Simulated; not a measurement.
Ionisation ladder of hafnium, from Hf LXVII to Hf LXXII. Each ion is in the ground configuration listed by NIST, and IE = E(next ion) - E(this ion), with E = 0 for the bare nucleus. Method: scalar-relativistic Kohn-Sham, PBEsol, spin-polarised, spherical densities, finite nucleus; open shells are filled with parallel spins first (spin-orbit coupling, left out, can overturn this in heavy ions); Fermi nuclear charge, rms radius 5.347 fm; computed with a radial shooting solver on a logarithmic mesh with Libxc functionals.

| species | configuration | E (hartree) | IE, Delta-SCF (eV) | IE, NIST (eV) | kind | error (eV) |
|---|---|---|---|---|---|---|
| Hf LXVII | [He] 2s2 2p2 | -8117.0406 | 16433.7 | 17280 | theory | -846.3 |
| Hf LXVIII | [He] 2s2 2p1 | -7513.1142 | 16755.3 | 17680 | theory | -924.7 |
| Hf LXIX | [He] 2s2 | -6897.3693 | 18212.6 | 18180 | theory | +32.6 |
| Hf LXX | [He] 2s1 | -6228.0689 | 18534.9 | 18502.3 | theory | +32.6 |
| Hf LXXI | [He] | -5546.9242 | 74785 | 74565.9 | theory | +218.8 |
| Hf LXXII | 1s1 | -2798.6370 | 76155 | 76077.7 | theory | +77.1 |

Reference values: NIST Atomic Spectra Database (exp. = measured, semi-emp. = semi-empirical, theory = theoretical value adopted there). The ionisation energy per charge of the ion left behind rises most, in proportion, at Hf LXXI ([He]), from 264.78 to 1053.3 eV. Open shells are spherical and high-spin; term and fine-structure splittings are not resolved. Spin-orbit splitting is averaged out at the scalar-relativistic level.

Timing: 6 timed runs behind this needed 0.03 to 0.07 s of wall time each (median 0.05 s), on one thread (processor not recorded).
